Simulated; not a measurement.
Reactions of CH8OSiSn, SMILES `CO[SiH2][SnH3]`.

Computed with an electronic-structure code on PBE0-D4/def2-TZVP structures; ΔE is electronic, products minus reactants. CBS: MP2 limit from def2 TZ/QZ plus the TZ coupled-cluster correction, frozen cores. This one scheme is used for every species. DFT in def2-TZVPP. def2 core potentials past Kr. For Se, Sn outer-core shells are correlated without core-valence functions, which leaves a few kJ/mol of doubt a bond. Scalar relativity is left out up to krypton. One conformer a species, not always the lowest.

| reaction | CCSD(T)/CBS(def2) (eV) |
| --- | --- |
| `CO[SiH2][SnH3]` + `C=S` → `S=C[SiH2][SnH3]` + CH₃OH | ? |
| `CO[SiH2][SnH3]` + CH₃OH → `C[O][SnH3]` + `CO[SiH3]` | 0.07 |
| `CO[SiH2][SnH3]` + H₂Se → `CO[SiH2][SeH]` + `[SnH4]` | -0.45 |
| `CO[SiH2][SnH3]` + SiH₄ → `[SiH3][SiH2][SnH3]` + CH₃OH | 0.72 |
| `CO[SiH2][SnH3]` + `NCF` → `N[CH](F)[SnH3]` + `CO[SiH3]` | 0.64 |
| `CO[SiH2][SnH3]` + `[SiH3][AlH][Cl]` → `[SiH3][Al]([Cl])[SnH3]` + `CO[SiH3]` | -0.30 |
| `CO[SiH2][SnH3]` + `NCF` → `FC[NH][SnH3]` + `CO[SiH3]` | 0.28 |
| `CO[SiH2][SnH3]` + ethanol → `CCO[SiH2]OC` + `[SnH4]` | ? |
| `CO[SiH2][SnH3]` + HCl → `CO[SiH2]Cl` + `[SnH4]` | -0.92 |
| `CO[SiH2][SnH3]` + H₂O → `[OH][SnH3]` + `CO[SiH3]` | ? |

Task: Fill in the missing values. (Best estimate.)

Result: Computed: `CO[SiH2][SnH3]` + `C=S` → `S=C[SiH2][SnH3]` + CH₃OH: +0.81 eV; `CO[SiH2][SnH3]` + ethanol → `CCO[SiH2]OC` + `[SnH4]`: -0.95 eV; `CO[SiH2][SnH3]` + H₂O → `[OH][SnH3]` + `CO[SiH3]`: +0.10 eV.

Largest T1 diagnostic: 0.016, for `C=S`.

Wall-clock times of runs on species here (2 to 16 atoms): PBE0-D4/def2-TZVPP single point (22 runs), 0.2 to 5.5 s each on 2 to 4 threads, plus one NVIDIA H100 GPU for one of the runs; PBE0-D4/def2-TZVP vibrational analysis (18 runs), 0.8 s to 2.4 min each on 2 to 4 threads, plus one NVIDIA H100 GPU for one of the runs. They ran on various AMD EPYC and Arm Neoverse processors (where recorded). Some hosts and some GPUs were shared with other jobs. The program was a development build.
